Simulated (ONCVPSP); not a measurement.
# protactinium ONCV: all-electron and pseudo phase curves

| Quantity | Value |
| --- | --- |
| Element | Pa (Z = 91) |
| Generator | ONCVPSP 4.0.1 |
| Type | optimised norm-conserving Vanderbilt (ONCV) |
| Functional | PBEsol |
| Relativity | scalar-relativistic |
| Frozen core | [Xe] 4f14 |
| Valence charge | 23 |
| Reference configuration | 5d10 5f2 6s2 6p6 6d1 (charge +2) |
| Partial waves | 6s: rc 2.45 bohr, ncon 4, nbas 7, qcut 4.3 1/bohr, 2 projectors, debl 0.3 Ha; 6p: rc 2.75 bohr, ncon 3, nbas 7, qcut 5.9 1/bohr, 1 projector; 5d+6d: rc 1.55 bohr, ncon 4, nbas 9, qcut 10.9 1/bohr, 2 projectors; 5f: rc 2.10 bohr, ncon 5, nbas 10, qcut 8 1/bohr, 2 projectors, debl 3 Ha |
| Local potential | polynomial inside 1.45 bohr (lpopt 5, dvloc0 3 Ha) |
| Core correction | none |

In the s channel the program set the typed energies aside and used -2.154, 0.050 Ha.

The phase is arctan(r·R′/R) of the radial function R(r), unwrapped; energies in Ha, scanned from -5 to 5 Ha. A pole is an energy at which the radial function vanishes at the test radius. The pseudo phase is shifted by a multiple of π to meet the all-electron one at the reference energy, and phase errors are pseudo minus all-electron; the curves can meet again beyond the range given. Levels narrower than the energy grid can be missing from the lists of poles.

```
channel  radius (bohr)  reference energy (Ha)  poles, all-electron      poles, pseudo  unbroken range about the reference energy with phases within 0.05 rad  phase error 1 Ha above the reference energy (rad)
      s           2.49                  -2.15          -1.97, 2.51        -1.97, 2.54                                                              below 4.7                                             -0.001
      p           2.79                  -1.29          -1.07, 2.44  -1.07, 0.24, 2.97                                                             below -0.6                                             -0.219
      d           1.57                  -0.51                -3.52              -3.52                                                        the whole range                                             +0.001
      f           2.13                  -0.55          -0.18, 4.36        -0.18, 4.39                                                        the whole range                                             +0.001
```

Note: no bound ghost flagged; GHOST(+) flagged for s at 2.08 eV.

Phases in the p channel:

| E (Ha) | all-electron | pseudo |
| --- | --- | --- |
| -4.96 | 1.424 | 1.424 |
| -4.72 | 1.419 | 1.419 |
| -4.48 | 1.413 | 1.412 |
| -4.24 | 1.405 | 1.405 |
| -4.00 | 1.397 | 1.397 |
| -3.76 | 1.388 | 1.388 |
| -3.52 | 1.377 | 1.377 |
| -3.28 | 1.364 | 1.364 |
| -3.04 | 1.348 | 1.347 |
| -2.80 | 1.327 | 1.326 |
| -2.56 | 1.298 | 1.297 |
| -2.32 | 1.256 | 1.254 |
| -2.08 | 1.185 | 1.182 |
| -1.84 | 1.028 | 1.022 |
| -1.60 | 0.401 | 0.384 |
| -1.36 | -1.154 | -1.155 |
| -1.12 | -1.533 | -1.535 |
| -0.88 | -1.672 | -1.682 |
| -0.64 | -1.771 | -1.800 |
| -0.40 | -1.879 | -1.984 |
| -0.16 | -2.042 | -2.759 |
| 0.08 | -2.379 | -4.457 |
| 0.32 | -3.175 | -4.802 |
| 0.56 | -3.970 | -5.064 |
| 0.80 | -4.301 | -5.670 |
| 1.04 | -4.452 | -6.927 |
| 1.28 | -4.537 | -7.421 |
| 1.52 | -4.593 | -7.593 |
| 1.76 | -4.633 | -7.680 |
| 2.00 | -4.665 | -7.735 |
| 2.24 | -4.692 | -7.774 |
| 2.48 | -4.716 | -7.804 |
| 2.72 | -4.739 | -7.830 |
| 2.96 | -4.763 | -7.853 |
| 3.20 | -4.789 | -7.875 |
| 3.44 | -4.820 | -7.898 |
| 3.68 | -4.860 | -7.923 |
| 3.92 | -4.918 | -7.952 |
| 4.16 | -5.017 | -7.992 |
| 4.40 | -5.234 | -8.050 |
| 4.64 | -5.918 | -8.155 |
| 4.88 | -7.046 | -8.412 |

Run time: the ONCVPSP run behind this needed 8 s on one thread (processor not recorded).
